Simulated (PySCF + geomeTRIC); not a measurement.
The multiplicity is imposed and other spin states were not computed.

Species: [Ru(NH3)6]3+ (charge 3, multiplicity 2).

### Question
Give a relaxed geometry from PySCF + geomeTRIC with BP86-D3(BJ)/def2-SVP.

### Answer
the end point of this relaxation.
Cartesian coordinates (Å) in one orientation:
```xyz
25

Ru     0.105    -0.081     0.055
N     -0.967    -1.955     0.039
H     -1.983    -1.881     0.239
H     -0.632    -2.644     0.741
H     -0.917    -2.480    -0.855
N     -1.787     0.930     0.365
H     -2.495     0.774    -0.379
H     -1.731     1.964     0.447
H     -2.273     0.644     1.237
N      1.965    -1.135    -0.223
H      2.823    -0.565    -0.091
H      2.086    -1.576    -1.155
H      2.097    -1.926     0.438
N      0.351    -0.153     2.207
H     -0.083    -0.970     2.678
H     -0.067     0.660     2.700
H      1.336    -0.165     2.536
N      1.188     1.787     0.054
H      1.432     2.154     0.994
H      0.677     2.576    -0.389
H      2.091     1.768    -0.458
N     -0.141     0.051    -2.083
H     -0.810    -0.627    -2.496
H      0.730    -0.073    -2.635
H     -0.501     0.972    -2.404
```
